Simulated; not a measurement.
Reactions of C₅H₈O₂ (`C=CCOC(C)=O`).

Computed with an electronic-structure code on PBE0-D4/def2-TZVP structures; ΔE is electronic, products minus reactants. CCSD(T)/CBS is the MP2 limit (def2-TZVPP, def2-QZVPP) plus CCSD(T) − MP2 in def2-TZVPP, frozen cores. This one scheme is used for every species, atoms too. Functionals use def2-TZVPP. B3LYP here is the variant with VWN-RPA as its local correlation; programs differ in this. Open shells (•) are unrestricted, without spin–orbit coupling. Spin–orbit coupling would lower the free atoms: a little for C, O. One conformer a species, not always the lowest.

```csv
reaction,PBE0-D4 (eV),B3LYP-D4 (eV)
`C=CCOC(C)=O` → `CC(=O)CC(C)=O`,-0.38,-0.34
`C=CCOC(C)=O` → `C=CCOC=O` + `[CH2]` (triplet),4.81,4.75
`C=CCOC(C)=O` → 5 C• + 8 H• + 2 O•,66.90,66.42
`C=CCOC(C)=O` → `O=C1CCCCO1`,-0.78,-0.52
`C=CCOC(C)=O` → `C=COC(C)=O` + `[CH2]` (triplet),4.41,4.37
`C=CCOC(C)=O` → `C=CCC` + carbon dioxide,-0.51,-0.62
`C=CCOC(C)=O` + `OCCO` → `COCCO` + `C=CCOC=O`,0.71,0.65
`C=CCOC(C)=O` + `BNCO` → `BNCOC=C` + `COC(C)=O`,0.23,0.20
`C=CCOC(C)=O` + `OB(F)F` → `CC(=O)OB(F)F` + `C=CCO`,0.52,0.51
`C=CCOC(C)=O` + `C=CN[SiH3]` → `C=CCN([SiH3])C=C` + acetic acid,-0.17,-0.13
```

Problem. Give the CCSD(T)/CBS values in the same order. (Best estimate.)

Solution. The calculation gave: -0.31, 4.82, 66.30, -0.60, 4.50, -0.56, 0.71, 0.30, 0.54, -0.16 eV.

Largest T1 diagnostic: 0.018, for `O=C=O`.

Wall-clock times of runs on species here: PBE0-D4/def2-TZVP vibrational analysis (13 runs), 1.9 s to 3.3 min each. They ran on 2 to 4 threads of various AMD EPYC, Arm Neoverse and Intel Xeon processors (where recorded), plus one NVIDIA H100 GPU for 2 of the runs. Some shared hosts and GPUs; development build.
